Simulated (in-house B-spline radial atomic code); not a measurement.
Whole-atom quantities along the 99-electron series, configuration [Rn] 5f13. Computed with a radial B-spline atomic code at the basis-set limit: non-relativistic Hartree-Fock, average of the configuration, point nuclei.

For ions that NIST doesn't list, the configuration is carried over from the isoelectronic series.

This level leaves out relativity, spin-orbit splitting included, which matters for heavy ions.

```json
{"ion": "Cn13+", "Z": "112", "E/Z² (Eh)": "-3.2597", "Σ<r²> (bohr²)": "27.327", "n(0)/Z³ (bohr⁻³)": "0.72648", "Lamb diamagnetic shielding (ppm)": "15232", "repulsion over attraction": "0.14909"}
{"ion": "Fl15+", "Z": "114", "E/Z² (Eh)": "?", "Σ<r²> (bohr²)": "?", "n(0)/Z³ (bohr⁻³)": "?", "Lamb diamagnetic shielding (ppm)": "?", "repulsion over attraction": "?"}
{"ion": "Mc16+", "Z": "115", "E/Z² (Eh)": "-3.2898", "Σ<r²> (bohr²)": "23.997", "n(0)/Z³ (bohr⁻³)": "0.72712", "Lamb diamagnetic shielding (ppm)": "15740.2", "repulsion over attraction": "0.14672"}
{"ion": "Lv17+", "Z": "116", "E/Z² (Eh)": "-3.2996", "Σ<r²> (bohr²)": "23.042", "n(0)/Z³ (bohr⁻³)": "0.72733", "Lamb diamagnetic shielding (ppm)": "15909.5", "repulsion over attraction": "0.14593"}
{"ion": "Ts18+", "Z": "117", "E/Z² (Eh)": "?", "Σ<r²> (bohr²)": "?", "n(0)/Z³ (bohr⁻³)": "?", "Lamb diamagnetic shielding (ppm)": "?", "repulsion over attraction": "?"}
{"ion": "Og19+", "Z": "118", "E/Z² (Eh)": "-3.3188", "Σ<r²> (bohr²)": "21.319", "n(0)/Z³ (bohr⁻³)": "0.72773", "Lamb diamagnetic shielding (ppm)": "16247.8", "repulsion over attraction": "0.14434"}
```

(1) Fill in the row of Fl15+.

(2) Fill in the row of Ts18+.

(3) With what power of Z does the column «Σ<r²> (bohr²)» change over this range?

Answers

(1) E/Z² (Eh): -3.2799; Σ<r²> (bohr²): 25.023; n(0)/Z³ (bohr⁻³): 0.72691; Lamb diamagnetic shielding (ppm): 15570.9; repulsion over attraction: 0.14751.

(2) E/Z² (Eh): -3.3092; Σ<r²> (bohr²): 22.152; n(0)/Z³ (bohr⁻³): 0.72753; Lamb diamagnetic shielding (ppm): 16078.7; repulsion over attraction: 0.14513.

(3) A fit of the logarithm of its size against log Z from Z = 112 to 118 has slope -4.76. Unscreened non-relativistic hydrogenic orbitals would give -2.

Cost: 6 timed runs behind this needed 0.08 to 0.16 s of wall time each (median 0.12 s), on one thread (processor not recorded).
